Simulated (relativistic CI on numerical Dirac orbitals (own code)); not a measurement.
**Energy levels of Pa⁵⁷⁺**

Calculated at this level of theory: Dirac-Coulomb-Breit CI, orbitals from a KLI potential per configuration, a model potential for QED, unscaled Slater integrals (own radial code, finite nucleus).

Configuration list (outside the closed core [Ar] 3d10): 4s2.4p4, 4s.4p5, 4s2.4p3.4d, 4p6, 4s2.4p3.4f, 4s.4p4.4d, 4s.4p4.4f, 4s2.4p2.4d.4f, 4p5.4d, 4s.4p3.4d2, 4p5.4f, 4s.4p3.4f2, 4p4.4d.4f, 4s2.4p3.5s, 4s2.4p2.4f.5s, 4s2.4p3.5p, 4p5.5s, 4s.4p3.4d.5s, 4s2.4p3.5d, 4s.4p4.5s, 4s2.4p3.5f, 4s.4p4.5p, 4s2.4p3.5g, 4p4.4f.5s, 4s.4p4.5d, 4s.4p4.5f, 4s2.4p3.6s, 4s2.4p2.4d2, 4s2.4p.4d3, 4s2.4p.4d2.4f, 4s.4p2.4d3, 4s.4p2.4d2.4f, 4s2.4p.4d2.5s, 4s2.4p2.4f2, 4s2.4p.4d.4f2, 4s2.4p.4f3, 4s.4p2.4d.4f2, 4s.4p2.4f3, 4s2.4p.4f2.5s, 4s2.4p2.5s2, 4s2.4p.4d.5s2, 4s2.4p.4f.5s2, 4s.4p2.4d.5s2, 4s.4p2.4f.5s2. Double excitations out of closed p, d and f shells are left out; levels of such configurations are missing from the list, as are those of other unlisted configurations, and high levels can miss mixing partners. These lack a partner that the ground configuration has and come out too high: 4s2.4p3.5p, 4s2.4p3.5d, 4s.4p4.5s, 4s2.4p3.5f, 4s.4p4.5p.

The lowest level is 4s2.4p4 3P_2, with 68 % of that term; Hund's rules for 4s2.4p4 give 3P with J = 2, in agreement.

```tsv
No.	Configuration	Term	J	E (eV)	%	Next component (%)	jj configuration (%)
1	4s2.4p4	3P	2	0.000	68	32 1D	4p3/2^2 (99)
2	4s2.4p4	1S	0	12.223	64	35 3P	4p3/2^2 (99)
3	4p3(2P°).4d	3D°	2	215.170	32	30 3F°	4p3/2 4d3/2 (99)
4	4p3(2P°).4d	3P°	0	219.303	63	25 5D°	4p3/2 4d3/2 (99)
5	4p3(2P°).4d	3D°	1	220.375	34	28 3P°	4p3/2 4d3/2 (99)
6	4p3(2P°).4d	3F°	3	220.806	28	21 3G°	4p3/2 4d3/2 (98)
7	4p3(2P°).4d	3F°	4	276.512	51	25 5D°	4p3/2 4d5/2 (99)
8	4p3(2D°).4d	3D°	2	282.238	34	29 3P°	4p3/2 4d5/2 (98)
9	4s2.4p4	3P	1	285.706	99		4p1/2 4p3/2^3 (99)
10	4s2.4p4	1D	2	291.586	67	32 3P	4p1/2 4p3/2^3 (99)
11	4p3(2P°).4d	3D°	3	296.625	43	20 1F°	4p3/2 4d5/2 (97)
12	4p3(4S°).4d	3D°	1	301.990	34	29 3P°	4p3/2 4d5/2 (98)
13	4s.4p5	3P°	2	436.464	92	3 4s2.4p3.4d 3P°	4s 4p3/2^3 (92)
14	4p2(1S).4d2(3F)	3F	2	437.198	40	22 5G	4p1/2^2 4d3/2^2 (99)
15	4p2(3P).4d2(1S)	3P	0	450.484	58	27 5D	4p1/2^2 4d3/2^2 (99)
16	4s.4p5	1P°	1	453.824	52	33 3P°	4s 4p3/2^3 (85)
17	4p3(2D°).4d	3F°	2	494.515	44	29 5D°	4p1/2 4p3/2^2 4d3/2 (98)
18	4p3(2D°).4d	3D°	1	494.747	44	42 5D°	4p1/2 4p3/2^2 4d3/2 (97)
19	4p3(4S°).4d	5D°	0	495.592	54	24 1S°	4p1/2 4p3/2^2 4d3/2 (98)
20	4p3(2D°).4d	3G°	3	499.899	34	29 3F°	4p1/2 4p3/2^2 4d3/2 (98)
21	4p2(1S).4d2(3F)	3F	3	502.859	31	20 5G	4p1/2^2 4d3/2 4d5/2 (93)
22	4p3(2D°).4d	3G°	4	505.004	50	37 1G°	4p1/2 4p3/2^2 4d3/2 (99)
23	4p2(1S).4d2(1G)	1G	4	506.399	21	19 3F	4p1/2^2 4d3/2 4d5/2 (81)
24	4p2(1S).4d2(3P)	3P	2	508.584	21	18 3F	4p1/2^2 4d3/2 4d5/2 (93)
25	4p2(1S).4d2(3P)	3P	1	512.158	37	33 5D	4p1/2^2 4d3/2 4d5/2 (98)
26	4p3(2P°).4d	3F°	2	512.914	67	22 1D°	4p1/2 4p3/2^2 4d3/2 (98)
27	4p3(2D°).4d	3D°	3	525.049	39	24 1F°	4p1/2 4p3/2^2 4d3/2 (97)
28	4p3(2D°).4d	3P°	2	527.238	31	31 3D°	4p1/2 4p3/2^2 4d3/2 (93)
29	4p3(2D°).4f	3G	3	528.656	30	30 3F	4p3/2 4f5/2 (91)
30	4p3(2D°).4d	3S°	1	529.512	37	36 3P°	4p1/2 4p3/2^2 4d3/2 (91)
31	4p3(2P°).4f	3F	2	533.299	37	22 3D	4p3/2 4f5/2 (94)
32	4p3(2P°).4f	3D	1	535.821	57	25 5F	4p3/2 4f5/2 (98)
33	4p3(2P°).4d	3D°	1	538.919	45	35 1P°	4p1/2 4p3/2^2 4d3/2 (94)
34	4p3(2P°).4f	3G	4	539.027	26	22 3F	4p3/2 4f5/2 (61)
35	4p3(2P°).4f	3D	3	550.757	33	32 3F	4p3/2 4f7/2 (97)
36	4p3(2P°).4f	3G	5	550.814	51	25 5F	4p3/2 4f7/2 (99)
37	4p3(2P°).4f	3F	4	551.206	31	20 1G	4p3/2 4f7/2 (55)
38	4p3(2D°).4d	3D°	3	553.806	53	25 5D°	4p1/2 4p3/2^2 4d5/2 (99)
39	4p3(4S°).4d	5D°	4	554.015	53	21 3G°	4p1/2 4p3/2^2 4d5/2 (99)
40	4p3(2P°).4f	3D	2	560.072	24	24 1D	4p3/2 4f7/2 (86)
41	4p3(2D°).4d	3F°	4	561.969	70	27 1G°	4p1/2 4p3/2^2 4d5/2 (99)
42	4p3(2D°).4d	3G°	5	564.106	99		4p1/2 4p3/2^2 4d5/2 (99)
43	4p3(4S°).4d	3D°	1	564.999	44	27 1P°	4p1/2 4p3/2^2 4d5/2 (96)
44	4p3(2D°).4d	1S°	0	565.911	53	45 3P°	4p1/2 4p3/2^2 4d5/2 (97)
45	4p3(2P°).4d	3D°	2	574.958	42	41 3P°	4p1/2 4p3/2^2 4d5/2 (99)
```

Energies count from the lowest computed level; ° marks odd parity. Percentages are summed over parent terms; the parents shown are those of the largest component, closed shells are left out there. Filled j subshells are mostly left out of the jj labels.

The mean weight of the leading LS term, summed over parents, in these 45 levels is 47 %, and that of the leading jj configuration (from the same eigenvectors) 95 %, so jj coupling describes them better and the LS labels are nominal.

At this charge energies of transitions that change n are usually good to better than 1 %, and those within a shell (Δn = 0) to a few per cent.

LS names give the leading component of a level, which can be under half, so a name can repeat, a term be missing and a line seem to break the LS rules.

Time and hardware: the run behind this took 17 s of wall time on one thread of Intel Xeon 6975P-C (Granite Rapids). The host was shared with other jobs, which can slow a run.
